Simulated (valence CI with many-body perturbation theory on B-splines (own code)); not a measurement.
Ds¹⁰³⁺: electric-dipole lines

Level of theory: valence CI with perturbative core correlation (CI+MBPT): five valence electrons over a frozen Dirac-Fock core [He], radial functions for each j: 9 s, 9 p, 8 d, 6 f, 3 g, 1 h, with the one-electron correlation potential Σ1 (screened to all orders), the two-electron term Σ2, the three-electron term Σ3, Breit, model QED; selected single and double excitations, second order for the rest (own B-spline code, finite nucleus).

The last digits are not significant, and no measured levels were compared; by estimate large intervals hold to a few tenths of a per cent, small ones and those within an open d or f shell to about a per cent. Among the levels kept, up to 1700 cm⁻¹ of a level comes from second order outside the variational space, and about a tenth of that is noise between levels of different J, which matters for small intervals.

Lines 201 to 250 of 300 in falling wavelength, among levels below 2415.3 Ry, chosen from the strongest by gf and those to the six lowest levels. Wavelengths and rates use the calculated energies. Electric multipoles are in the length gauge, E1 and E2 with the static RPA response of the core. Weak lines are less certain than strong ones. Lines between different terms over intervals too small for the method are left out, as are lines whose strength nearly cancels. The highest levels of a list are the least certain.

Levels are named by their leading jj configuration (3d3/2^4 stands for four electrons in 3d with j = 3/2), which in mixed levels can hold well under half, so a name can repeat and another be missing. Letters in brackets count levels of one name in rising energy.

| λ vac (nm) | Upper | Lower | A (s⁻¹) | log gf | Branch % |
| --- | --- | --- | --- | --- | --- |
| 0.05943 | (2s^2 2p1/2 2p3/2 3p3/2) J=3/2 [a] | (2s 2p1/2^2 2p3/2^2) J=1/2 | 1.36e+11 | -4.54 | 0.1 |
| 0.05929 | (2s^2 2p1/2 2p3/2 3p3/2) J=3/2 [b] | (2s 2p1/2^2 2p3/2^2) J=1/2 | 2.32e+10 | -5.31 | 0.0 |
| 0.05914 | (2s^2 2p1/2 2p3/2 3p3/2) J=1/2 [b] | (2s 2p1/2^2 2p3/2^2) J=1/2 | 4.66e+11 | -4.31 | 0.3 |
| 0.05906 | (2s 2p1/2 2p3/2^3) J=3/2 [b] | (2s^2 2p1/2^2 2p3/2) J=3/2 | 4.33e+11 | -4.04 | 0.0 |
| 0.05905 | (2s 2p1/2 2p3/2^3) J=1/2 | (2s^2 2p1/2^2 2p3/2) J=3/2 | 7.20e+11 | -4.12 | 0.0 |
| 0.05889 | (2s^2 2p1/2 2p3/2 3p3/2) J=5/2 [a] | (2s 2p1/2^2 2p3/2^2) J=5/2 | 3.02e+11 | -4.03 | 0.2 |
| 0.05887 | (2s^2 2p1/2 2p3/2 3p3/2) J=7/2 | (2s 2p1/2^2 2p3/2^2) J=5/2 | 7.41e+10 | -4.51 | 0.1 |
| 0.05887 | (2s^2 2p1/2 2p3/2 3p3/2) J=3/2 [a] | (2s 2p1/2^2 2p3/2^2) J=5/2 | 1.59e+11 | -4.48 | 0.1 |
| 0.05875 | (2s 2p3/2^4) J=1/2 | (2s^2 2p1/2 2p3/2^2) J=3/2 | 9.60e+11 | -4.00 | 0.1 |
| 0.05872 | (2s^2 2p1/2 2p3/2 3p3/2) J=5/2 [b] | (2s 2p1/2^2 2p3/2^2) J=5/2 | 1.76e+11 | -4.26 | 0.1 |
| 0.05798 | (2s^2 2p1/2^2 5p1/2) J=1/2 | (2s 2p1/2^2 2p3/2^2) J=1/2 | 1.00e+12 | -4.00 | 0.2 |
| 0.05745 | (2s 2p1/2^2 2p3/2 3d3/2) J=5/2 [a] | (2s 2p1/2^2 2p3/2^2) J=3/2 | 1.67e+14 | -1.31 | 16.0 |
| 0.05741 | (2s 2p1/2^2 2p3/2 3d3/2) J=3/2 [a] | (2s 2p1/2^2 2p3/2^2) J=1/2 | 5.48e+14 | -0.97 | 28.4 |
| 0.05738 | (2s 2p1/2^2 2p3/2 3d3/2) J=1/2 [a] | (2s 2p1/2^2 2p3/2^2) J=3/2 | 5.59e+14 | -1.26 | 57.1 |
| 0.05737 | (2s 2p1/2^2 2p3/2 3d3/2) J=1/2 [a] | (2s 2p1/2^2 2p3/2^2) J=1/2 | 3.27e+14 | -1.49 | 33.3 |
| 0.05707 | (2s^2 2p1/2 2p3/2 3d3/2) J=3/2 [a] | (2s^2 2p1/2 2p3/2^2) J=1/2 | 2.68e+14 | -1.28 | 7.6 |
| 0.05703 | (2s^2 2p1/2 2p3/2 3d3/2) J=1/2 [a] | (2s^2 2p1/2 2p3/2^2) J=1/2 | 5.44e+14 | -1.28 | 21.2 |
| 0.05702 | (2s 2p1/2^2 2p3/2 3d3/2) J=3/2 [b] | (2s 2p1/2^2 2p3/2^2) J=3/2 | 8.54e+14 | -0.78 | 35.3 |
| 0.05701 | (2s 2p1/2^2 2p3/2 3d3/2) J=5/2 [b] | (2s 2p1/2^2 2p3/2^2) J=3/2 | 2.51e+14 | -1.14 | 15.8 |
| 0.05701 | (2s 2p1/2^2 2p3/2 3d3/2) J=3/2 [b] | (2s 2p1/2^2 2p3/2^2) J=1/2 | 2.25e+14 | -1.36 | 9.3 |
| 0.05698 | (2s^2 2p1/2 2p3/2 3d3/2) J=3/2 [b] | (2s^2 2p1/2 2p3/2^2) J=1/2 | 5.55e+14 | -0.97 | 5.0 |
| 0.05696 | (2s 2p1/2^2 2p3/2 3d3/2) J=1/2 [b] | (2s 2p1/2^2 2p3/2^2) J=3/2 | 7.68e+14 | -1.13 | 30.5 |
| 0.05695 | (2s 2p1/2^2 2p3/2 3d3/2) J=1/2 [b] | (2s 2p1/2^2 2p3/2^2) J=1/2 | 5.50e+14 | -1.27 | 21.8 |
| 0.05693 | (2s^2 2p1/2 2p3/2 3d3/2) J=1/2 [b] | (2s^2 2p1/2 2p3/2^2) J=1/2 | 2.67e+14 | -1.59 | 2.4 |
| 0.05692 | (2s 2p1/2^2 2p3/2 3d3/2) J=5/2 [a] | (2s 2p1/2^2 2p3/2^2) J=5/2 | 7.16e+14 | -0.68 | 68.5 |
| 0.05692 | (2s^2 2p1/2^2 3d3/2) J=3/2 | (2s^2 2p1/2^2 2p3/2) J=3/2 | 1.31e+15 | -0.60 | 94.0 |
| 0.05690 | (2s 2p1/2^2 2p3/2 3d3/2) J=7/2 | (2s 2p1/2^2 2p3/2^2) J=5/2 | 3.69e+14 | -0.84 | 63.1 |
| 0.05689 | (2s 2p1/2^2 2p3/2 3d3/2) J=3/2 [a] | (2s 2p1/2^2 2p3/2^2) J=5/2 | 1.22e+15 | -0.62 | 63.4 |
| 0.05679 | (2s^2 2p1/2 2p3/2 3d3/2) J=5/2 [a] | (2s^2 2p1/2 2p3/2^2) J=5/2 | 8.52e+14 | -0.61 | 87.9 |
| 0.05678 | (2s^2 2p1/2 2p3/2 3d3/2) J=3/2 [a] | (2s^2 2p1/2 2p3/2^2) J=5/2 | 1.54e+14 | -1.53 | 4.4 |
| 0.05676 | (2s^2 2p1/2 2p3/2 3d3/2) J=5/2 [a] | (2s^2 2p1/2 2p3/2^2) J=3/2 | 1.22e+11 | -4.45 | 0.0 |
| 0.05676 | (2s^2 2p1/2 2p3/2 3d3/2) J=7/2 | (2s^2 2p1/2 2p3/2^2) J=5/2 | 3.91e+14 | -0.82 | 82.0 |
| 0.05675 | (2s^2 2p1/2 2p3/2 3d3/2) J=3/2 [a] | (2s^2 2p1/2 2p3/2^2) J=3/2 | 9.41e+14 | -0.74 | 26.8 |
| 0.05671 | (2s^2 2p1/2 2p3/2 3d3/2) J=5/2 [b] | (2s^2 2p1/2 2p3/2^2) J=5/2 | 5.42e+13 | -1.80 | 0.5 |
| 0.05670 | (2s^2 2p1/2 2p3/2 3d3/2) J=1/2 [a] | (2s^2 2p1/2 2p3/2^2) J=3/2 | 9.42e+14 | -1.04 | 36.8 |
| 0.05669 | (2s^2 2p1/2 2p3/2 3d3/2) J=3/2 [b] | (2s^2 2p1/2 2p3/2^2) J=5/2 | 1.19e+15 | -0.64 | 10.7 |
| 0.05668 | (2s^2 2p1/2 2p3/2 3d3/2) J=5/2 [b] | (2s^2 2p1/2 2p3/2^2) J=3/2 | 4.23e+14 | -0.91 | 3.6 |
| 0.05666 | (2s^2 2p1/2 2p3/2 3d3/2) J=3/2 [b] | (2s^2 2p1/2 2p3/2^2) J=3/2 | 4.61e+13 | -2.05 | 0.4 |
| 0.05661 | (2s^2 2p1/2 2p3/2 3d3/2) J=1/2 [b] | (2s^2 2p1/2 2p3/2^2) J=3/2 | 4.71e+14 | -1.34 | 4.2 |
| 0.05650 | (2s 2p1/2^2 2p3/2 3d3/2) J=3/2 [b] | (2s 2p1/2^2 2p3/2^2) J=5/2 | 1.56e+14 | -1.53 | 6.4 |
| 0.05649 | (2s 2p1/2^2 2p3/2 3d3/2) J=5/2 [b] | (2s 2p1/2^2 2p3/2^2) J=5/2 | 2.42e+14 | -1.16 | 15.2 |
| 0.05624 | (2s^2 2p1/2^2 5s) J=1/2 | (2s^2 2p1/2 2p3/2^2) J=1/2 | 7.03e+11 | -4.18 | 0.1 |
| 0.05602 | (2s 2p1/2^2 2p3/2 3p3/2) J=3/2 [a] | (2s^2 2p1/2 2p3/2^2) J=1/2 | 6.45e+11 | -3.92 | 0.1 |
| 0.05591 | (2s 2p1/2^2 2p3/2 3p3/2) J=1/2 [a] | (2s^2 2p1/2 2p3/2^2) J=1/2 | 2.08e+12 | -3.71 | 0.1 |
| 0.05579 | (2s 2p1/2^2 2p3/2 3p3/2) J=7/2 | (2s^2 2p1/2 2p3/2^2) J=5/2 | 2.43e+12 | -3.04 | 1.8 |
| 0.05574 | (2s 2p1/2^2 2p3/2 3p3/2) J=3/2 [a] | (2s^2 2p1/2 2p3/2^2) J=5/2 | 5.12e+12 | -3.02 | 0.5 |
| 0.05570 | (2s 2p1/2^2 2p3/2 3p3/2) J=3/2 [a] | (2s^2 2p1/2 2p3/2^2) J=3/2 | 1.30e+13 | -2.62 | 1.4 |
| 0.05566 | (2s 2p1/2^2 2p3/2 3p3/2) J=5/2 [a] | (2s^2 2p1/2 2p3/2^2) J=5/2 | 8.53e+12 | -2.62 | 1.0 |
| 0.05563 | (2s 2p1/2^2 2p3/2 3p3/2) J=5/2 [a] | (2s^2 2p1/2 2p3/2^2) J=3/2 | 2.46e+13 | -2.16 | 2.8 |
| 0.05560 | (2s 2p1/2^2 2p3/2 3p3/2) J=1/2 [a] | (2s^2 2p1/2 2p3/2^2) J=3/2 | 5.94e+11 | -4.26 | 0.0 |

(1) How does gf follow from A for the line at 0.05602 nm?

Results:

(1) gf = 1.4992 × (2J+1)_upper × A / σ², with σ = 178522090 cm⁻¹ and 2J+1 = 4: gf = 0.000121.

Timing: the run behind this needed 3.2 min (wall time) on one thread of Intel Xeon Platinum 8375C (Ice Lake). The host was shared with other jobs, which can slow a run.
